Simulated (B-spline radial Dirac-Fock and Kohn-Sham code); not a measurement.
# Magnetic form factor of the 6d shell of Fm³⁺

System: the Fm³⁺ ion in the configuration [Rn] 5f10 6d1 (an excited configuration).

Model: configuration-average Dirac-Fock orbitals. Program: a radial B-spline solver. ⟨j_K⟩ is the integral of the 6d radial density with the spherical Bessel function j_K(4πsr), s = sin θ/λ.

```
s (Å⁻¹)     ⟨j0⟩     ⟨j2⟩     ⟨j4⟩
      0   1.0000   0.0000   0.0000
   0.05   0.8988   0.0396   0.0006
    0.1   0.6492   0.1285   0.0083
   0.15   0.3667   0.2066   0.0309
    0.2   0.1449   0.2346   0.0650
   0.25   0.0152   0.2121   0.0979
    0.3  -0.0372   0.1613   0.1181
   0.35  -0.0430   0.1053   0.1219
    0.4  -0.0283   0.0581   0.1120
   0.45  -0.0092   0.0246   0.0940
    0.5   0.0067   0.0044   0.0730
    0.6   0.0218  -0.0084   0.0352
    0.7   0.0201  -0.0036   0.0112
    0.8   0.0121   0.0043   0.0001
    0.9   0.0043   0.0095  -0.0024
      1  -0.0006   0.0111  -0.0008
    1.1  -0.0026   0.0100   0.0020
    1.2  -0.0024   0.0075   0.0046
    1.4   0.0005   0.0024   0.0067
    1.6   0.0030  -0.0004   0.0055
```

Radial moments of the shell: ⟨r²⟩ = 5.771, ⟨r⁴⟩ = 52.29, ⟨r⁶⟩ = 697.8 in powers of bohr.

Values without a named source are computed, but for edge energies of neutral atoms, which are taken from tables.
